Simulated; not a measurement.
La3+, configuration [Xe] (the NIST ground configuration). Calculated with a radial shooting solver on a logarithmic mesh with Libxc functionals: scalar-relativistic Kohn-Sham, SCAN, spin-unpolarised, spherical densities, finite nucleus; meta-GGA in the generalised Kohn-Sham scheme; Fermi nuclear charge, rms radius 4.855 fm.

Normalised radial functions P(r) = r R(r), r in bohr:

```
   r/bohr * 3d, o 5s (the largest magnitude, 1.99, reaches the edge; | marks zero, & curves that meet)
 0.001188                             *o
  0.00161                             *o
 0.002165                             *o
 0.002934                             *o
 0.003944                             *o
 0.005345                             * o
 0.007187                             * o
 0.009662                             * o
   0.0131                             * o
  0.01761                             * o
  0.02386                             |&
  0.03208                             o *
  0.04348                           o |  *
  0.05845                          o  |     *
  0.07859                          o  |          *
   0.1065                            o|                *
   0.1432                             | o                    *
   0.1941                             |    o                     *
   0.2609                             |  o                      *
   0.3536                           o |                  *
   0.4754                      o      |         *
   0.6392                        o    |   *
   0.8663                             |*  o
    1.165                             *          o
    1.579                             *           o
    2.122                             *       o
    2.876                             *  o
    3.867                             *o
    5.199                             &
    7.046                             &
    9.473                             &
```

3d: eigenvalue -850.71 eV, 0 radial nodes, <r> = 0.260 bohr, 90 % of the charge inside 0.407 bohr. 5s: eigenvalue -62.710 eV, 4 radial nodes at r = 0.0309, 0.122, 0.323, 0.773 bohr, <r> = 1.55 bohr, 90 % of the charge inside 2.21 bohr.

Time and hardware: the calculation behind this took 0.12 s of wall time on one thread (processor not recorded).
